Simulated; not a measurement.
Consider the ligand exchange at the Si–S bond: `C[SiH](F)[SiH2]S` + H–F → `C[SiH](F)[SiH2]F` + H₂S.

Program: an electronic-structure code. Geometries: PBE0-D4/def2-TZVP. ΔE: electronic, gas phase. CBS: MP2 limit from def2 TZ/QZ plus the TZ coupled-cluster correction, frozen cores. This one scheme is used for every species. DFT in def2-TZVPP. B3LYP here is the variant with VWN-RPA as its local correlation; programs differ in this. One conformer a species, not always the lowest.

| level | ΔE (kJ/mol) | difference from CCSD(T)/CBS |
| --- | --- | --- |
| PBE-D4 | -50.8 | 9.6 |
| r2SCAN-D4 | -62.6 | -2.2 |
| PBE0-D4 | -51.5 | 8.9 |
| B3LYP-D4 | -66.7 | -6.3 |
| B2PLYP | -72.0 | -11.6 |
| PBE | -57.2 | 3.2 |
| r2SCAN | -64.3 | -3.9 |
| B3LYP | -77.1 | -16.7 |
| HF/def2-TZVPP | -88.7 | -28.3 |
| MP2/def2-TZVPP | -58.3 | 2.1 |
| CCSD/def2-TZVPP | -67.9 | -7.5 |
| CCSD(T)/def2-TZVPP | -63.4 | -3.0 |
| HF/def2-QZVPP | -91.1 | -30.7 |
| SCS-MP2/def2-QZVPP | -66.9 | -6.5 |
| HF/CBS(def2) | -91.5 | -31.1 |
| MP2/CBS(def2) | -55.3 | 5.1 |
| CCSD(T)/CBS | -60.4 | 0 |

Largest T1 diagnostic among the species: 0.012.

The D4 term adds +10.4 kJ/mol with B3LYP and +5.8 kJ/mol with PBE0; it sums over pairs of atoms, weighted by their polarisabilities, and B3LYP, whose exchange is more repulsive, gets the larger term. In def2-TZVPP, CCSD(T) changes the Hartree–Fock value by +25.3 kJ/mol (the triples alone add +4.6 kJ/mol) and MP2 changes it by +30.4 kJ/mol.

CCSD(T)/CBS has its own doubt, a few kJ/mol and more with outer-core shells, so smaller differences from it don't rank the levels.

Wall times of runs on species here (2 to 12 atoms): PBE-D4/def2-TZVPP single point (4 runs), 0.2 to 3.2 s each on 2 to 4 threads; r2SCAN-D4/def2-TZVPP single point (4 runs), 0.45 to 5.5 s each on 2 to 4 threads; CCSD(T)/def2-QZVPP single point (2 runs), 0.75 to 8 s each on 2 threads; CCSD(T)/def2-TZVPP single point (4 runs), 0.25 s to 2.7 min each on 2 to 4 threads. They ran on Arm Neoverse V1 or Intel Xeon Platinum 8259CL (where recorded). Some hosts were shared, so the times are rough. The program was a development build.
